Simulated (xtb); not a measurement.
C7H7, charge +1, singlet, at a GFN2-xTB geometry (a state made from the parent by changing its charge); xtb 6.7.1 with GFN2-xTB with GBSA(thf).

The xtb input:
```
$ xtb mol.xyz --gfn 2 --chrg 1 --gbsa thf --json

# file mol.xyz
14

C      2.34129826    -0.21655659     0.05068225
C      0.98372128    -0.09098855     0.02129468
C      0.36545783     1.20304643    -0.09717360
C     -0.99884820     1.31494941    -0.12549295
C     -1.79670657     0.16618500    -0.03889343
C     -1.22744224    -1.10903038     0.07730028
C      0.13419233    -1.24926119     0.10798957
H      2.99070435     0.64507954    -0.01356934
H      2.81836484    -1.18238495     0.13931866
H      0.99765768     2.07642624    -0.16266020
H     -1.46705020     2.28376604    -0.21426102
H     -2.87317149     0.26575180    -0.06219574
H     -1.86869580    -1.97522876     0.14205189
H      0.59215442    -2.22347469     0.19707497
```

Predict the main parts of the log of this xtb run.


```
   ID    Z sym.   atoms
    1    6 C      1-7
    2    1 H      8-14

           -------------------------------------------------
          |                Calculation Setup                |
           -------------------------------------------------

           -------------------------------------------------
          |                 G F N 2 - x T B                 |
           -------------------------------------------------

      * Solvation model:               GBSA
        Solvent                        thf
        Parameter file                 internal GFN2-xTB/GBSA
        Dielectric constant                7.6000E+00
        Reference state                gsolv [1 M gas/solution]
        Free energy shift                  3.3994E-03 Eh       2.1331E+00 kcal/mol
        Temperature                        2.9815E+02 K
        Density                            8.8300E-01 kg/L
        Solvent mass                       7.2106E+01 g/mol
        Interaction kernel             Still
        Born radius scaling (c1)           1.5128E+00
        Born radii integrator          GBOBC
        Born offset                        6.0704E-04 a0       1.1471E-03 AA
        H-bond correction              true
        Ion screening                  false
        Surface tension                    1.0000E-05 Eh       1.5569E+01 dyn/cm
        Grid points                               230 per atom

          ...................................................
          :                      SETUP                      :
          :.................................................:
          :  # basis functions                  35          :
          :  # atomic orbitals                  35          :
          :  # shells                           21          :
          :  # electrons                        34          :
          :  max. iterations                   250          :
          :  Hamiltonian                  GFN2-xTB          :
          :  restarted?                      false          :
          :  GBSA solvation                   true          :
          :  PC potential                    false          :
          :  electronic temp.          300.0000000     K    :
          :  accuracy                    1.0000000          :
          :  -> integral cutoff          0.2500000E+02      :
          :  -> integral neglect         0.1000000E-07      :
          :  -> SCF convergence          0.1000000E-05 Eh   :
          :  -> wf. convergence          0.1000000E-03 e    :
          :  Broyden damping             0.4000000          :
          :  net charge                          1          :
          :  unpaired electrons                  0          :
          ...................................................

 iter      E             dE          RMSdq      gap      omega  full diag
   1    -18.4502885 -0.184503E+02  0.654E+00    2.30       0.0  T
   2    -18.4562311 -0.594267E-02  0.389E+00    1.58       1.0  T
   3    -18.3931757  0.630554E-01  0.262E+00    2.34       1.0  T
   4    -18.4688948 -0.757191E-01  0.388E-01    1.81       1.0  T
   5    -18.4699623 -0.106748E-02  0.167E-01    1.77       1.0  T
   6    -18.4701438 -0.181557E-03  0.483E-02    1.78       1.0  T
   7    -18.4701334  0.103654E-04  0.397E-02    1.79       1.0  T
   8    -18.4701454 -0.119782E-04  0.181E-02    1.79       1.5  T
   9    -18.4701474 -0.202139E-05  0.535E-03    1.78       5.0  T
  10    -18.4701476 -0.160230E-06  0.320E-03    1.78       8.4  T
  11    -18.4701477 -0.624645E-07  0.119E-03    1.78      22.5  T
  12    -18.4701477 -0.139172E-07  0.205E-04    1.78     130.2  T
  13    -18.4701477 -0.160206E-09  0.161E-05    1.78    1661.5  T

   *** convergence criteria satisfied after 13 iterations ***

         :::::::::::::::::::::::::::::::::::::::::::::::::::::
         ::                     SUMMARY                     ::
         :::::::::::::::::::::::::::::::::::::::::::::::::::::
[...]
         :: total energy             -18.115809290678 Eh    ::
[...]
        23                          0.0679226               1.8483
        24                          0.0782307               2.1288
        25                          0.0992480               2.7007
        26                          0.1127662               3.0685
        27                          0.1249209               3.3993
        28                          0.1959082               5.3309
       ...                                ...                  ...
        35                          0.5968902              16.2422
      -------------------------------------------------------------
                  HL-Gap            0.0655265 Eh            1.7831 eV
             Fermi-level           -0.4528558 Eh          -12.3228 eV

     #   Z          covCN         q      C6AA      α(0)
     1   6 C        2.852    -0.023    28.576     8.761
     2   6 C        2.960     0.050    26.875     8.503
     3   6 C        2.918     0.007    27.854     8.655
     4   6 C        2.906    -0.015    28.383     8.736
     5   6 C        2.920     0.027    27.390     8.582
     6   6 C        2.906    -0.015    28.383     8.736
     7   6 C        2.918     0.007    27.854     8.655
     8   1 H        0.926     0.164     1.303     1.785
     9   1 H        0.926     0.164     1.304     1.785
    10   1 H        0.926     0.132     1.523     1.930
    11   1 H        0.926     0.120     1.611     1.985
    12   1 H        0.925     0.130     1.538     1.940
    13   1 H        0.926     0.120     1.610     1.985
    14   1 H        0.926     0.132     1.523     1.930

 Mol. C6AA /au·bohr⁶  :       2069.760345
 Mol. C8AA /au·bohr⁸  :      52195.993070
 Mol. α(0) /au        :         73.966491

Wiberg/Mayer (AO) data.
largest (>0.10) Wiberg bond orders for each atom

 ---------------------------------------------------------------------------
     #   Z sym  total        # sym  WBO       # sym  WBO       # sym  WBO
 ---------------------------------------------------------------------------
     1   6 C    3.834 --     2 C    1.597     9 H    0.953     8 H    0.953
                             5 C    0.116
     2   6 C    3.990 --     1 C    1.597     3 C    1.165     7 C    1.165
     3   6 C    3.956 --     4 C    1.555     2 C    1.165    10 H    0.953
     4   6 C    3.978 --     3 C    1.555     5 C    1.353    11 H    0.955
     5   6 C    3.936 --     6 C    1.353     4 C    1.353    12 H    0.957
                             1 C    0.116
     6   6 C    3.978 --     7 C    1.555     5 C    1.353    13 H    0.955
     7   6 C    3.956 --     6 C    1.555     2 C    1.165    14 H    0.953
     8   1 H    0.973 --     1 C    0.953
     9   1 H    0.973 --     1 C    0.953
    10   1 H    0.983 --     3 C    0.953
    11   1 H    0.985 --     4 C    0.955
    12   1 H    0.983 --     5 C    0.957
    13   1 H    0.985 --     6 C    0.955
    14   1 H    0.983 --     7 C    0.953
 ---------------------------------------------------------------------------

Topologies differ in total number of bonds
Writing topology from bond orders to xtbtopo.mol

molecular dipole:
                 x           y           z       tot (Debye)
 q only:        0.696      -0.064       0.015
   full:        0.712      -0.066       0.015       1.817
molecular quadrupole (traceless):
                xx          xy          yy          xz          yz          zz
 q only:       11.972      -1.005       0.922       0.430      -1.197     -12.894
  q+dip:       14.273      -1.044       2.691       0.521      -1.697     -16.964
   full:       11.923      -1.026       0.657       0.426      -1.148     -12.580

           -------------------------------------------------
          | TOTAL ENERGY              -18.115809290678 Eh   |
          | GRADIENT NORM               0.003567826277 Eh/α |
          | HOMO-LUMO GAP               1.783067092021 eV   |
           -------------------------------------------------

normal termination of xtb
```
